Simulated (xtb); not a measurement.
H9Si4, doublet, geometry from GFN2-xTB.

The xtb input:
```
$ xtb mol.xyz --gfn 2 --uhf 1 --vipea --json

# file mol.xyz
13

Si    -0.64128357     2.18177912     0.05481492
Si     0.05797390     0.01254242    -0.35377634
Si     2.16552900    -0.55530696     0.41955194
Si    -1.56463877    -1.63481843    -0.22792767
H      0.38427030     3.15177800    -0.34325110
H     -0.96382440     2.49841278     1.45372838
H     -1.85110654     2.49956383    -0.71088721
H      3.17212496     0.41234398    -0.02949024
H      2.57737442    -1.86772841    -0.08893903
H      2.31422011    -0.63162606     1.88007456
H     -1.05320717    -2.91736138    -0.72212183
H     -2.72966171    -1.29323917    -1.05092999
H     -2.09631772    -1.91088988     1.11453659
```

Q: What does this run give for the vertical ionisation energy (with the method's empirical shift)?

A: 
| Property | Value |
|---|---|
| vertical ionisation energy (with the method's empirical shift) | 5.47 eV |
